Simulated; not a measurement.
Values are calculated unless marked as measured or tabulated.
Zn16+, configuration [Ne] 3s2 3p1 4p1 (not the ground configuration). Level of theory: scalar-relativistic Kohn-Sham, PW91, spin-polarised, spherical densities, finite nucleus; open shells are filled with parallel spins first; Fermi nuclear charge, rms radius 3.9283 fm (a radial shooting solver on a logarithmic mesh with Libxc functionals).

Local quantities along the radius. ELF = 1/(1 + alpha^2) is the electron localisation function; alpha = (tau - tau_W)/tau_unif compares the Pauli kinetic energy density with that of the uniform gas (summed over spins); -r V(r) is the screened charge that the Kohn-Sham potential of spin up presents (atomic units). tau is taken from the large components.

r (bohr),ELF,alpha,-r V(r)
0.00189,1.000,0.01636,29.86
0.002131,1.000,0.01643,29.84
0.002422,1.000,0.01658,29.81
0.002731,1.000,0.01680,29.78
0.003079,1.000,0.01710,29.75
0.003472,1.000,0.01749,29.71
0.003914,1.000,0.01799,29.66
0.004413,1.000,0.01862,29.61
0.005016,1.000,0.01945,29.56
0.005656,1.000,0.02041,29.49
0.006377,1.000,0.02158,29.42
0.00719,0.999,0.02301,29.34
0.008106,0.999,0.02478,29.25
0.00914,0.999,0.02696,29.16
0.01039,0.999,0.02988,29.04
0.01171,0.999,0.03335,28.91
0.01321,0.999,0.03778,28.77
0.01489,0.998,0.04351,28.61
0.01679,0.997,0.05103,28.44
0.01893,0.996,0.06109,28.25
0.02151,0.994,0.07587,28.02
0.02426,0.991,0.09538,27.79
0.02735,0.985,0.1232,27.53
0.03083,0.974,0.1637,27.25
0.03477,0.952,0.2238,26.95
0.03951,0.906,0.3218,26.60
0.04455,0.824,0.4619,26.25
0.05023,0.692,0.6674,25.87
0.05664,0.527,0.9476,25.46
0.06386,0.381,1.274,25.03
0.072,0.295,1.548,24.57
0.08183,0.274,1.628,24.06
0.09226,0.320,1.456,23.57
0.104,0.429,1.155,23.08
0.1173,0.573,0.8626,22.59
0.1322,0.705,0.6465,22.08
0.1491,0.794,0.5091,21.56
0.1695,0.844,0.4306,21.02
0.1911,0.857,0.4091,20.52
0.2154,0.835,0.4440,20.04
0.2429,0.753,0.5725,19.59
0.2739,0.557,0.8922,19.18
0.3113,0.281,1.600,18.77
0.3509,0.147,2.404,18.43
0.3957,0.143,2.447,18.14
0.4461,0.265,1.665,17.96
0.503,0.511,0.9788,17.77
0.5672,0.661,0.7155,17.56
0.6446,0.553,0.8984,17.33
0.7268,0.257,1.702,17.12
0.8195,0.095,3.081,16.95
0.9239,0.079,3.416,16.83
1.042,0.157,2.316,16.83
1.175,0.313,1.480,16.79
1.335,0.404,1.215,16.65
1.505,0.350,1.363,16.51
1.697,0.210,1.937,16.42
1.913,0.081,3.362,16.59
2.157,0.019,7.149,16.54
2.432,0.003,19.02,16.12
2.765,0.000,69.90,16.01

On this mesh the ELF has minima near r = 0.082, 0.40, 0.92 bohr, which separate the shells, and maxima near 0.19 (0.86), 0.57 (0.66), 1.3 (0.40).

Timing: the calculation behind this took 0.24 s of wall time on one thread (processor not recorded).
